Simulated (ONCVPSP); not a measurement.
# Building the ONCV potential for indium (In) (PBEsol, scalar-relativistic).

| Property | Result |
| --- | --- |
| Element | indium |
| Generator | ONCVPSP 4.0.1 |
| Type | optimised norm-conserving Vanderbilt (ONCV) |
| Functional | PBEsol |
| Relativity | scalar-relativistic |
| Frozen core | [Kr] 4d10 |
| Valence charge | 3 |
| Reference configuration | 5s2 5p0.5 (charge +0.5) |
| Partial waves | 5s: rc 1.85 bohr, ncon 5, nbas 8, qcut 2.8 1/bohr, 2 projectors, debl 2.5 Ha; 5p: rc 2.70 bohr, ncon 3, nbas 6, qcut 2.4 1/bohr, 2 projectors, debl 2.4 Ha |
| Local potential | polynomial inside 1.25 bohr (lpopt 4, dvloc0 0 Ha) |
| Core correction | polynomial model core, fcfact 0.7 |

All-electron outer shells of the reference configuration (PBEsol, scalar-relativistic, ld1.x):

```tsv
shell	level (eV)	outermost node (bohr)	outermost maximum (bohr)
4p	-81.53	0.42	0.82
4d	-22.10	0.40	0.94
5s	-11.45	1.02	2.13
5p	-5.31	1.14	2.74
```

What the tests gave:

```
Cutoffs needed             : 39 Ha and 48 Ha (the cutoffs (Ha) at which the residual kinetic energy of the hardest occupied pseudo-wave falls to 1 and 0.1 mHa per electron)
Ghost test                 : no bound ghost flagged; GHOST(+) flagged for s at 26.1 eV, p at 67.2 eV
Largest excitation error   : -198 meV (all-electron minus pseudo) for 5s1 5p0, out of 4 test configurations
rms error of d²Exc/dni dnj : 9.05 mHa without and 0.26 mHa with the model core
```

Generation and tests took about 4.6 s on one core of a shared server CPU.
